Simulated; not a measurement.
Values are calculated unless marked as measured or tabulated.
Exchange energies: the exact (Fock) value of the Kohn-Sham orbitals and density-functional approximations, as 100 (|E| - |E exact|)/|E exact|, negative where the magnitude is too small. Species: Sb3+ [Kr] 4d10 5s2; H 1s1; F7+ [He]; Th4+ [Rn]. Level of theory: non-relativistic Kohn-Sham, exchange-only PBE, spin-polarised, spherical densities, point nucleus (a radial shooting solver on a logarithmic mesh with Libxc functionals). Every spin shell is full or empty, so the densities are truly spherical. Functionals are evaluated on that one density, not self-consistently.

functional           Sb3+          H       F7+      Th4+
exact (hartree)  -162.906  -0.305509  -5.38928  -414.688
LDA                 -4.83     -13.98    -14.14     -3.66
B88                 +0.03      -0.37     -0.68     +0.02
PBEsol              -2.25      -5.91     -6.18     -1.76
RPBE                -0.23      +0.18     -0.20     -0.27
PW86                -0.19      +0.27     -0.12     -0.47
APBE                +0.31      +0.04     -0.33     +0.18
TPSS                -0.29      +0.29     +0.10     -0.50
revTPSS             -0.92      +0.25     +0.08     -0.94
SCAN                +0.17      +0.28     +0.10     0.00
MS2                 -0.59      +0.38     +0.14     -0.71
TASK                -2.22      +0.28     +0.10     -1.77

Run times: 4 timed runs behind this took 0.13 to 0.52 s of wall time each, on one thread of Intel Xeon Platinum 8259CL. The hosts were shared with other jobs, which can slow a run.
